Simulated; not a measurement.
Reactions of C9H20, SMILES `CCCCCCCCC`.

Isolated molecules relaxed with PBE0-D4/def2-TZVP; ΔE leaves out vibrations. CCSD(T)/CBS adds triple-zeta CCSD(T) − MP2 to the extrapolated MP2 energy (def2 sets, frozen cores). This one scheme is used for every species, atoms too. For atomizations the MP2-based limit and the directly extrapolated one differ by several kJ/mol either way, and by 10 to 25 for some Ge, Se and Sn compounds, so smaller differences from it don't rank the levels. DFT in def2-TZVPP. Open shells (•) are unrestricted, without spin–orbit coupling. Spin–orbit coupling would lower the free atoms: a little for C. For Br, Ga outer-core shells are correlated without core-valence functions, so the limit isn't a true one: a few kJ/mol of doubt a bond, and 10 to 20 or more in all where bonds break to atoms. Scalar relativity is left out up to krypton. One conformer a species, not always the lowest.

```json
{"reaction": "`CCCCCCCCC` → `CC(C)C(C)(C)C(C)C`", "PBE-D4 (kJ/mol)": "4", "CCSD(T)/CBS(def2) (kJ/mol)": "-5"}
{"reaction": "`CCCCCCCCC` + `C=CCCCC` → `C=CCCCCCCCCCC` + propane", "PBE-D4 (kJ/mol)": "1", "CCSD(T)/CBS(def2) (kJ/mol)": "2"}
{"reaction": "`CCCCCCCCC` → `CC(C)(C)CC(C)(C)C`", "PBE-D4 (kJ/mol)": "0", "CCSD(T)/CBS(def2) (kJ/mol)": "-9"}
{"reaction": "`CCCCCCCCC` → 9 C• + 20 H•", "PBE-D4 (kJ/mol)": "11788", "CCSD(T)/CBS(def2) (kJ/mol)": "11597"}
{"reaction": "`CCCCCCCCC` + `CCCC` → `CCCCCCCCCCCC` + CH₄", "PBE-D4 (kJ/mol)": "-4", "CCSD(T)/CBS(def2) (kJ/mol)": "-5"}
{"reaction": "`CCCCCCCCC` + HCl → `CCCCl` + `CCCCCC`", "PBE-D4 (kJ/mol)": "10", "CCSD(T)/CBS(def2) (kJ/mol)": "17"}
{"reaction": "`CCCCCCCCC` + `[OH][Ga]([Br])[O][SiH3]` → `C[O][Ga]([Br])[O][SiH3]` + `CCCCCCCC`", "PBE-D4 (kJ/mol)": "54", "CCSD(T)/CBS(def2) (kJ/mol)": "59"}
{"reaction": "`CCCCCCCCC` + `C=C(N)O` → `C=C(O)NC` + `CCCCCCCC`", "PBE-D4 (kJ/mol)": "18", "CCSD(T)/CBS(def2) (kJ/mol)": "22"}
{"reaction": "`CCCCCCCCC` → `CCC(C)(C)C(C)(C)C`", "PBE-D4 (kJ/mol)": "6", "CCSD(T)/CBS(def2) (kJ/mol)": "-6"}
{"reaction": "`CCCCCCCCC` + `CCCCCS` → `CCCCCSCCCCC` + `CCCC`", "PBE-D4 (kJ/mol)": "-8", "CCSD(T)/CBS(def2) (kJ/mol)": "-3"}
```

Largest T1 diagnostic: 0.012, for `C[O][Ga]([Br])[O][SiH3]`.

Wall-clock times of runs on species here (2 to 38 atoms): PBE-D4/def2-TZVPP single point (20 runs), 0.25 to 12 s each on 2 to 11 threads, plus one NVIDIA H100 GPU for 12 of the runs; PBE0-D4/def2-TZVP vibrational analysis (8 runs), 1.5 s to 3.7 min each on 2 to 4 threads, plus one NVIDIA H100 GPU for one of the runs. They ran on various AMD EPYC and Arm Neoverse processors (where recorded). Some hosts and some GPUs were shared, so the times are rough. The program was a development build.
